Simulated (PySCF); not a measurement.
Compound: C5H10NOPSi.
Numbering: `[CH3:1][N:2]([CH3:3])[c:4]1[o:5][cH:6][c:7]([SiH3:8])[p:9]1` (hydrogens: H10, H11, H12 on C1; H13, H14, H15 on C3; H16 on C6; H17, H18, H19 on Si8)

The same species was optimised twice, with GFN2-xTB and with PBE0-D3(BJ)/def2-SVP (PySCF), and the same property calculations (PySCF, gas phase) were run on both structures.

```json
{"coordinate": "C7–P9 (Å)", "GFN2-xTB": "1.789", "PBE0-D3(BJ)/def2-SVP": "1.804", "change": "+0.015"}
{"coordinate": "C4–P9 (Å)", "GFN2-xTB": "1.734", "PBE0-D3(BJ)/def2-SVP": "1.748", "change": "+0.014"}
{"coordinate": "C7–Si8 (Å)", "GFN2-xTB": "1.875", "PBE0-D3(BJ)/def2-SVP": "1.862", "change": "-0.013"}
{"coordinate": "N2–C4 (Å)", "GFN2-xTB": "1.365", "PBE0-D3(BJ)/def2-SVP": "1.356", "change": "-0.009"}
{"coordinate": "O5–C6 (Å)", "GFN2-xTB": "1.352", "PBE0-D3(BJ)/def2-SVP": "1.360", "change": "+0.008"}
{"coordinate": "C6–C7 (Å)", "GFN2-xTB": "1.350", "PBE0-D3(BJ)/def2-SVP": "1.354", "change": "+0.004"}
{"coordinate": "N2–C3 (Å)", "GFN2-xTB": "1.440", "PBE0-D3(BJ)/def2-SVP": "1.439", "change": "-0.001"}
{"coordinate": "C1–N2 (Å)", "GFN2-xTB": "1.444", "PBE0-D3(BJ)/def2-SVP": "1.443", "change": "-0.001"}
{"coordinate": "C4–O5 (Å)", "GFN2-xTB": "1.342", "PBE0-D3(BJ)/def2-SVP": "1.342", "change": "0.000"}
{"coordinate": "C1–N2–C4 (°)", "GFN2-xTB": "119.4", "PBE0-D3(BJ)/def2-SVP": "121.3", "change": "+1.9"}
{"coordinate": "N2–C4–P9 (°)", "GFN2-xTB": "127.6", "PBE0-D3(BJ)/def2-SVP": "129.5", "change": "+1.9"}
{"coordinate": "C6–C7–Si8 (°)", "GFN2-xTB": "125.0", "PBE0-D3(BJ)/def2-SVP": "123.2", "change": "-1.8"}
{"coordinate": "C1–N2–C3 (°)", "GFN2-xTB": "116.6", "PBE0-D3(BJ)/def2-SVP": "118.2", "change": "+1.6"}
{"coordinate": "N2–C4–O5 (°)", "GFN2-xTB": "117.0", "PBE0-D3(BJ)/def2-SVP": "115.6", "change": "-1.4"}
{"coordinate": "C4–O5–C6 (°)", "GFN2-xTB": "110.6", "PBE0-D3(BJ)/def2-SVP": "111.8", "change": "+1.2"}
{"coordinate": "O5–C6–C7 (°)", "GFN2-xTB": "116.9", "PBE0-D3(BJ)/def2-SVP": "115.7", "change": "-1.2"}
{"coordinate": "Si8–C7–P9 (°)", "GFN2-xTB": "125.4", "PBE0-D3(BJ)/def2-SVP": "126.4", "change": "+1.0"}
{"coordinate": "C1–N2–C4–O5 (°)", "GFN2-xTB": "19", "PBE0-D3(BJ)/def2-SVP": "18", "change": "-1"}
```

Rotational constants: A = 3166, B = 654.9, C = 550.9 MHz (GFN2-xTB) against A = 3135, B = 651.9, C = 547.9 MHz (PBE0-D3(BJ)/def2-SVP). Point groups within 0.08 Å: C1 and C1.

On the GFN2-xTB structure: HOMO (eV) -5.47 [PBE0/pcSseg-1]; LUMO (eV) -0.02 [PBE0/pcSseg-1]; dipole (D) 3.06 [PBE0/pcSseg-1]; GIAO shielding of C1/C3 (mean) (ppm) 146.7 [PBE0/pcSseg-1]; GIAO shielding of N2 (ppm) 170.8 [PBE0/pcSseg-1]; GIAO shielding of C4 (ppm) -20.5 [PBE0/pcSseg-1]; GIAO shielding of O5 (ppm) 18.8 [PBE0/pcSseg-1]; GIAO shielding of C6 (ppm) 39.1 [PBE0/pcSseg-1]; GIAO shielding of C7 (ppm) 58.7 [PBE0/pcSseg-1]; GIAO shielding of Si8 (ppm) 428.9 [PBE0/pcSseg-1]; GIAO shielding of P9 (ppm) 293.1 [PBE0/pcSseg-1].

Question: What do these properties become on the PBE0-D3(BJ)/def2-SVP structure?

Answer: 
| property | level | on GFN2-xTB | on PBE0-D3(BJ)/def2-SVP | change |
| --- | --- | --- | --- | --- |
| HOMO (eV) | PBE0/pcSseg-1 | -5.47 | -5.49 | -0.02 |
| LUMO (eV) | PBE0/pcSseg-1 | -0.02 | -0.01 | +0.01 |
| dipole (D) | PBE0/pcSseg-1 | 3.06 | 3.58 | +0.52 |
| energy, GFN2-xTB geometry as zero (kcal/mol) | PBE0/pcSseg-1 | 0.0 | -1.5 | -1.5 |
| GIAO shielding of C1/C3 (mean) (ppm) | PBE0/pcSseg-1 | 146.7 | 145.9 | -0.8 |
| GIAO shielding of N2 (ppm) | PBE0/pcSseg-1 | 170.8 | 170.3 | -0.5 |
| GIAO shielding of C4 (ppm) | PBE0/pcSseg-1 | -20.5 | -19.1 | +1.4 |
| GIAO shielding of O5 (ppm) | PBE0/pcSseg-1 | 18.8 | 14.1 | -4.7 |
| GIAO shielding of C6 (ppm) | PBE0/pcSseg-1 | 39.1 | 38.0 | -1.1 |
| GIAO shielding of C7 (ppm) | PBE0/pcSseg-1 | 58.7 | 58.0 | -0.7 |
| GIAO shielding of Si8 (ppm) | PBE0/pcSseg-1 | 428.9 | 426.8 | -2.1 |
| GIAO shielding of P9 (ppm) | PBE0/pcSseg-1 | 293.1 | 294.4 | +1.3 |

The heavy atoms differ by 0.044 Å rms after alignment. Among bonds between heavy atoms C4–P9 and C7–P9 change most and about equally (+0.014 to +0.015 Å). Changes are differences of the printed values. Neither structure is proved a minimum here.

The values belong to the conformer `[CH3:1][N:2]([CH3:3])[c:4]1[o:5][cH:6][c:7]([SiH3:8])[p:9]1`: C1–N2–C4–O5 18°.

Wall-clock times with 19 atoms in the input: PBE0/pcSseg-1 NMR shielding (2 runs), 44 to 75 s each; PBE0-D3(BJ)/def2-SVP geometry optimisation, 3.3 min. They ran on one thread of Arm Neoverse N1 or Intel Xeon Platinum 8488C. Each time covers all that its run computed. The hosts were shared, so the times are rough.
